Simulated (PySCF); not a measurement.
These are calculated values, ωB97X-D3(BJ)/ma-def2-TZVP in PySCF (grid level 2) at geometries from PBE0-D3(BJ)/def2-SVP. The prefix ma- adds one diffuse s and one diffuse p function on all atoms but H. ωB97X-D3(BJ) is ωB97X-V with D3(BJ) in place of VV10. Zero-point energies come from unscaled PBE0-D3(BJ)/def2-SVP harmonic frequencies.

**Question.** Rank by ionisation energy (adiabatic, 0 K with zero-point energy, eV), lowest first.
A. 1,1-difluoroethane, `CC(F)F` (C2H4F2)
B. `C#CCF` (C3H3F)
C. `C1=NCCC1` (C4H7N)
D. cyclopropanecarboxylic acid, `O=C(O)C1CC1` (C4H6O2)
E. styrene, `C=Cc1ccccc1` (C8H8)
F. 1,1-dimethylallene, `C=C=C(C)C` (C5H8)

**Answer.** E (8.29), F (8.61), C (9.17), D (10.14), B (10.64), A (11.63).

Others at the same level:
```jsonl
{"molecule": "isobutyraldehyde, CC(C)C=O (C4H8O)", "ionisation energy (adiabatic, 0 K with zero-point energy, eV)": "9.63"}
```

Time and hardware: 7 timed runs behind this (inputs of 7 to 16 atoms) took 2.6 to 42 min of wall time each (median 11 min), on one thread of various Arm Neoverse and Intel Xeon processors. The hosts were shared, so the times are rough.
